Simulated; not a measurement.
All-electron atom: the bromine ion Br3+ in [Ar] 3d10 4s2 4p2 (the NIST ground configuration).

All-electron calculation, Dirac Kohn-Sham, LDA (Slater exchange, Perdew-Wang correlation), spin-unpolarised, spherical densities, finite nucleus; open shells are shared between the two j in proportion to 2j + 1; Fermi nuclear charge, rms radius 4.1629 fm. Program: a radial shooting solver on a logarithmic mesh with Libxc functionals.

Energy parts (Ry):
total: -5201.40971
kinetic: 5332.00632
electron-nucleus: -12480.95155
Hartree: 2122.93843
exchange-correlation: -175.40291

Orbitals (lengths in bohr, moments of r in powers of bohr):
| orbital | occ. | eigenvalue (Ry) | <r> |
|---|---|---|---|
| 1s1/2 | 2 | -979.7719 | 0.04280 |
| 2s1/2 | 2 | -129.9867 | 0.1895 |
| 2p1/2 | 2 | -117.4558 | 0.1629 |
| 2p3/2 | 4 | -113.9704 | 0.1668 |
| 3s1/2 | 2 | -20.25468 | 0.5521 |
| 3p1/2 | 2 | -15.89379 | 0.5571 |
| 3p3/2 | 4 | -15.38977 | 0.5676 |
| 3d3/2 | 4 | -7.78991 | 0.5853 |
| 3d5/2 | 6 | -7.70951 | 0.5893 |
| 4s1/2 | 2 | -4.00478 | 1.544 |
| 4p1/2 | 0.666667 | -2.98875 | 1.742 |
| 4p3/2 | 1.33333 | -2.93365 | 1.769 |

The highest occupied level is 4p3/2 at -39.914 eV. Summed over all electrons, <r^2> = 19.96 bohr^2, which gives a Langevin (diamagnetic) susceptibility term of -15.8 x 10^-6 cm^3/mol. The density falls to 0.001 e/bohr^3 at r = 3.29 bohr. For comparison, the ionisation energy in NIST's Atomic Spectra Database is 47.78 eV (measured). In exact Kohn-Sham theory the highest level is minus the ionisation energy, but local and semilocal functionals leave it too shallow, through self-interaction and a potential that decays too fast; potentials with the right tail come closer.

Beside tabulated values, note that spin-unpolarised runs miss the spin-polarisation part of the exchange energy of open shells.

The calculation behind this took 0.13 s on one thread (processor not recorded).
